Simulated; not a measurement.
Q: Charge is removed step by step from the 3d3/2 level of the germanium ion Ge11+, starting from [Ar] 3d(3/2: 3, 5/2: 0). Calculated with a radial shooting solver on a logarithmic mesh with Libxc functionals: Dirac Kohn-Sham, PBEsol, spin-unpolarised, spherical densities, point nucleus. At the starting occupation the eigenvalue is -305.06 eV. Estimate the energy to remove one whole electron from this level, the eigenvalue at the end, and how far E(n) bends from a straight line.

A: Delta-SCF 324.77 eV; final eigenvalue -344.75 eV; the deviation from the straight line is -4.962 eV at 0.5 electron removed, the largest on the grid computed. Slater's transition state (half an electron removed) gives 324.70 eV. Integrating minus the eigenvalue over the occupation (Janak's theorem) gives 324.77 eV. The mean slope of the eigenvalue, de/dn, is 39.7 eV per electron. Ionisation energy of Ge11+ in the NIST Atomic Spectra Database: 326 eV (theoretical).

Beside tabulated values, note that spin-unpolarised runs miss the spin-polarisation part of the exchange energy of open shells.

Time and hardware: 11 timed runs behind this took 0.08 s of wall time each, on one thread (processor not recorded).
